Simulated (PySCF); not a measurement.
C2H7S, charge +1. Atoms are numbered in the order given.

```xyz
10

C      0.0276     0.5224    -1.4362
S     -0.1047    -0.5928     0.0000
C      0.0276     0.5224     1.4362
H      0.8935     1.1883    -1.3308
H      0.1133    -0.1167    -2.3261
H     -0.9137     1.0878    -1.4744
H      1.1569    -1.1020     0.0000
H      0.8935     1.1883     1.3308
H      0.1133    -0.1167     2.3261
H     -0.9137     1.0878     1.4744
```
Charge +1, spin multiplicity 1.

Geometry: B3LYP-D3(BJ)/def2-SVP. The isomer is the one that the SMILES or the coordinates give; other isomers of the formula were not compared.

All values below come from PySCF with r2SCAN/def2-TZVPD.

Mulliken values depend strongly on the basis, most of all with diffuse functions as here. ESP charges are fitted to the potential on shells at 1.4 to 2.0 van der Waals radii. Atomic charges (e):

```csv
atom,ESP fit,meta-Löwdin,Mulliken,IAO
C1,?,-0.41,-0.48,-0.53
S2,?,0.61,0.13,0.64
C3,?,-0.41,-0.48,-0.53
H4,?,0.17,0.27,0.20
H5,?,0.19,0.26,0.22
H6,?,0.18,0.26,0.21
H7,?,0.15,0.27,0.15
H8,?,0.17,0.27,0.20
H9,?,0.19,0.26,0.22
H10,?,0.18,0.26,0.21
```

### Question
What belongs in the gaps? (The exact figures need the calculation; the answer reports its results.)

### Answer

- C1, ESP fit: -0.52
- S2, ESP fit: 0.29
- C3, ESP fit: -0.52
- H4, ESP fit: 0.23
- H5, ESP fit: 0.25
- H6, ESP fit: 0.27
- H7, ESP fit: 0.24
- H8, ESP fit: 0.23
- H9, ESP fit: 0.25
- H10, ESP fit: 0.27
